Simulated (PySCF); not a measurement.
**How exact exchange moves a shielding**

Molecule: `[GaH2-]([C]#C)[NH3+]`, C2H6GaN.

Geometry:
```json
{"atom": "C1", "x (Å)": "2.544", "y (Å)": "-0.500", "z (Å)": "0.193"}
{"atom": "C2", "x (Å)": "1.507", "y (Å)": "0.146", "z (Å)": "0.222"}
{"atom": "Ga3", "x (Å)": "-0.187", "y (Å)": "1.116", "z (Å)": "0.240"}
{"atom": "N4", "x (Å)": "-1.369", "y (Å)": "-0.578", "z (Å)": "-0.309"}
{"atom": "H5", "x (Å)": "3.463", "y (Å)": "-1.059", "z (Å)": "0.174"}
{"atom": "H6", "x (Å)": "-0.795", "y (Å)": "1.433", "z (Å)": "1.658"}
{"atom": "H7", "x (Å)": "-0.461", "y (Å)": "2.060", "z (Å)": "-0.990"}
{"atom": "H8", "x (Å)": "-2.366", "y (Å)": "-0.381", "z (Å)": "-0.383"}
{"atom": "H9", "x (Å)": "-1.046", "y (Å)": "-0.939", "z (Å)": "-1.206"}
{"atom": "H10", "x (Å)": "-1.240", "y (Å)": "-1.318", "z (Å)": "0.381"}
```

GIAO shieldings (ppm, equivalent atoms averaged) in PySCF 2.14 on the PBE0-D3(BJ)/def2-SVP geometry, basis pcSseg-2, gas phase, non-relativistic:

```tsv
functional	exact exchange (%)	σ(Ga3)
BLYP	0	1460.6
BP86	0	1464.8
PBE	0	1471.7
B3LYP	20	1511.7
PBE0	25	1535.9
BHandHLYP	50	1584.8
HF	100	1699.4
```

Task: Fit each shielding as a line in the percentage of exact exchange.

Result: σ(Ga3) = 1467.5 + 2.34 x (rms 5.1 ppm). The functionals also differ in their semilocal parts, which the line can't hold; Hartree–Fock has no correlation at all.

Task: What does the line predict for mPW1PW91 (25 %), and what does the run give?

Result: σ(Ga3): 1526.0 predicted, 1532.7 computed ppm.

Run times: 8 timed runs behind this (inputs of 10 atoms) took 13 to 26 s of wall time each (median 24 s), on one thread of Intel Xeon 6975P-C. Of these: HF/pcSseg-2 NMR shielding, 13 s; BHandHLYP/pcSseg-2 NMR shielding, 19 s; PBE0/pcSseg-2 NMR shielding, 22 s; BP86/pcSseg-2 NMR shielding, 26 s; PBE/pcSseg-2 NMR shielding, 26 s; BLYP/pcSseg-2 NMR shielding, 26 s. The times give a sense of scale, and aren't a controlled comparison. The hosts were shared, so the times are rough.
